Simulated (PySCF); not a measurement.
CH6AlFOSi, SMILES [CH3][Al]([F])[O][SiH3]. Heavy atoms are numbered as in [Al:1]([F:2])([CH3:3])[O:7][SiH3:8]. Hydrogens are named by the atom that carries them.

Geometry optimised at PBE0-D3(BJ)/def2-SVP. The values are those of a single conformer.

These are PBE/def2-TZVP (PySCF) values and carry that method's errors.

ESP charges are fitted to the potential on shells at 1.4 to 2.0 van der Waals radii. Atomic charges (e), one atom of each kind:

```csv
atom,meta-Löwdin,ESP fit,Löwdin,IAO
Al1,1.18,1.18,0.01,1.32
F2,-0.52,-0.46,…,-0.55
C3 (CH3),-0.67,-1.00,-0.48,-0.83
H on C3,0.14,0.22,…,0.17
O7,-0.81,-0.51,0.03,-0.87
Si8 (SiH3),0.70,0.30,…,0.83
H on Si8,-0.10,-0.06,-0.05,-0.14
```

Question: Complete the blanks. (The exact figures need the calculation; the answer reports its results.)

Answer: 
- F2, Löwdin: -0.01
- H on C3, Löwdin: 0.15
- Si8 (SiH3), Löwdin: 0.13
